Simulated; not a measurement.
Compare A (`C[SiH](N)[SeH]`) with its isomer B (`CN[SiH2][SeH]`).

Program: an electronic-structure code. Geometries: PBE0-D4/def2-TZVP. ΔE: electronic, gas phase. CBS: MP2 limit from def2 TZ/QZ plus the TZ coupled-cluster correction, frozen cores. DFT in def2-TZVPP. B3LYP here is the variant with VWN-RPA as its local correlation; programs differ in this. For Se outer-core shells are correlated without core-valence functions, which leaves a few kJ/mol of doubt a bond. Scalar relativity is left out up to krypton. Each species was taken in one conformer, which may not be the lowest.

Which is lower in electronic energy at CCSD(T)/CBS, and by how much? (Estimate.)

Computed: A, by 20.1 kcal/mol.

Give E(B) − E(A) in kcal/mol with CCSD/def2-TZVPP, PBE-D4, MP2/def2-TZVPP, ωB97M-V, B3LYP, r2SCAN-D4, B3LYP-D4. (An estimate is asked.)

Computed: CCSD/def2-TZVPP 19.4, PBE-D4 19.0, MP2/def2-TZVPP 20.6, ωB97M-V 20.2, B3LYP 18.6, r2SCAN-D4 20.4, B3LYP-D4 18.9. None reverses the order clearly.

Largest T1 diagnostic: 0.010.

In def2-TZVPP, CCSD(T) changes the Hartree–Fock value by +1.4 kcal/mol (the triples alone add +0.0 kcal/mol) and MP2 changes it by +2.6 kcal/mol.

Wall times of runs on species here (11 atoms): PBE-D4/def2-TZVPP single point (2 runs), 2.2 to 2.3 s each; PBE0-D4/def2-TZVP vibrational analysis, 2.1 min. They ran on 4 threads of Arm Neoverse V2 or Intel Xeon at 2.8 GHz. The hosts were shared, so the times are rough. The program was a development build.
